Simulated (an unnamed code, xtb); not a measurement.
One start relaxed at several levels (xtb for GFN2-xTB, else the unnamed code in def2-TZVP with def2 ECPs; the unnamed code runs restricted): HfBr4 (intended: SMILES [Br][Hf]([Br])([Br])[Br]), all coordinates scaled by 0.88.

```xyz
5

Hf     0.0014     0.0004     0.0005
Br     0.0070     0.3597    -2.1643
Br     0.3578     1.8877     1.0611
Br    -1.9469    -0.8137     0.5956
Br     1.5809    -1.4342     0.5072
```
Charge 0, spin multiplicity 1.

Bonds are judged by distance (1.2 times the sum of covalent radii, 1.32 for bridging hydrogen, 1.5 where pieces are held stiffly; atoms across a flat four-ring of two O, N, S or halogen bridges, and doubly bridged s-block atoms, are not joined).

```csv
level,first stationary point,lowering from it (kcal/mol),final structure,point group,Br–Hf bonds (Å),lowest mode (cm⁻¹),"rough cost (core-s, shared machine)"
GFN2-xTB,minimum,0.0,same bonds,Td,2.492,39,-
PBE,minimum,0.0,same bonds,Td,2.484,60,400
PBE0,not tested (no Hessian),0.0,same bonds,Td,2.471,-,1000
```

Spin–orbit coupling is left out, which matters for heavy atoms.
